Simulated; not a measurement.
Computed with an electronic-structure code on PBE0-D4/def2-TZVP structures; ΔE is electronic, products minus reactants. CCSD(T)/CBS adds triple-zeta CCSD(T) − MP2 to the extrapolated MP2 energy (def2 sets, frozen cores). This one scheme is used for every species. DFT in def2-TZVPP. For Br outer-core shells are correlated without core-valence functions, which leaves a few kJ/mol of doubt a bond. Scalar relativity is left out up to krypton. Each species was taken in one conformer, which may not be the lowest.

Consider the redistribution: `[CH3][Al]([SiH3])[Br]` + `NBF` → `[CH3][AlH][SiH3]` + `NB(F)Br`.

`[CH3][Al]([SiH3])[Br]`:

```xyz
10

C    -1.543    1.183    0.190
Al   -0.465   -0.264   -0.532
Si    1.777   -0.875    0.243
Br   -1.327   -1.504   -2.229
H    -1.015    2.138    0.097
H    -1.726    1.028    1.258
H    -2.507    1.273   -0.314
H     2.346   -2.027   -0.506
H     1.749   -1.231    1.692
H     2.711    0.279    0.100
```

`NBF`:

Z-matrix (Å, degrees):
```
N
B 1 1.389
H 1 1.006 2 122.9
H 1 1.004 2 122.4 3 -180.0
F 2 1.337 1 119.2 3 0.0
H 2 1.196 1 121.8 3 -180.0
```

`[CH3][AlH][SiH3]`:

Cartesian coordinates in Å:
```
C -0.785 -1.013 1.413
Al 0.678 -0.036 0.565
Si 0.381 0.990 -1.653
H -1.013 -0.584 2.395
H -1.706 -1.022 0.826
H -0.491 -2.053 1.594
H 2.070 0.082 1.329
H -0.743 1.973 -1.640
H 0.023 -0.044 -2.670
H 1.587 1.706 -2.158
```

`NB(F)Br`:

Z-matrix (Å, degrees):
```
N
B 1 1.386
H 1 1.003 2 122.8
H 1 1.006 2 121.9 3 180.0
F 2 1.326 1 121.0 3 -180.0
Br 2 1.931 1 120.9 3 0.0
```

```
             level  ΔE (eV)
         r2SCAN-D4     1.10
            r2SCAN     1.10
    MP2/def2-TZVPP     1.13
   CCSD/def2-TZVPP     1.11
    MP2/def2-QZVPP     1.15
SCS-MP2/def2-QZVPP     1.14
     MP2/CBS(def2)     1.16
    CCSD/CBS(def2)     1.15
```

(1) What does CCSD(T)/CBS give? (Estimate.)

Largest T1 diagnostic among the species: 0.012.

Answers

(1) The calculation gave: +1.14 eV. The listed levels differ from it by -0.04, -0.04, -0.01, -0.03, 0.01, 0.00, 0.02, 0.01 eV.

In def2-TZVPP, CCSD(T) changes the Hartree–Fock value by −0.10 eV (the triples alone add −0.01 eV) and MP2 changes it by −0.07 eV.

CCSD(T)/CBS has its own doubt, a few kJ/mol and more with outer-core shells, so smaller differences from it don't rank the levels.

Wall times of runs on species here (6 to 10 atoms): PBE0-D4/def2-TZVPP single point (4 runs), 0.45 to 3.5 s each on 2 to 4 threads; r2SCAN-D4/def2-TZVPP single point (4 runs), 0.8 to 5.5 s each on 2 to 4 threads; PBE0-D4/def2-TZVP relaxation (4 runs), 3 to 28 s each on 2 to 4 threads; CCSD(T)/def2-TZVPP single point (4 runs), 3.1 s to 2.7 min each on 2 to 4 threads; PBE0-D4/def2-TZVP vibrational analysis (3 runs), 11 s to 1.8 min each on 2 threads; CCSD(T)/def2-QZVPP single point, 2.8 min on 2 threads. The processor was Arm Neoverse V1 (where recorded). Some hosts were shared with other jobs. The program was a development build.
